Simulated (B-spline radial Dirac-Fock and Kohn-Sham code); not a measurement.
# Relativistic shifts of the levels of Mt⁸⁹⁺

System: meitnerium as Mt⁸⁹⁺, configuration [Ar] 3d2 (predicted ground configuration).

Both columns are ΔSCF binding energies of the configuration average from a radial atomic solver: non-relativistic Hartree-Fock with a point nucleus, and Dirac-Fock with a finite nucleus and the Coulomb interaction alone, averaged over the two j levels with weights 2j+1.

| shell | Hartree-Fock (eV) | Dirac-Fock (eV) | shift (eV) | shift (%) |
| --- | --- | --- | --- | --- |
| 1s | 151767.5 | 187267.7 | +35500.17 | +23.39 |
| 2s | 33820.3 | 44320.6 | +10500.29 | +31.05 |
| 2p | 33163.8 | 37058.9 | +3895.05 | +11.74 |
| 3s | 13887.9 | 17073.9 | +3185.95 | +22.94 |
| 3p | 13594.6 | 14986.0 | +1391.40 | +10.23 |
| 3d | 13192.3 | 13405.8 | +213.46 | +1.62 |

Relativity binds 1s, 2s, 2p, 3s, 3p, 3d more strongly, among those listed most of all 2s in relative terms.

Values without a named source are computed, but for edge energies of neutral atoms, which are taken from tables.
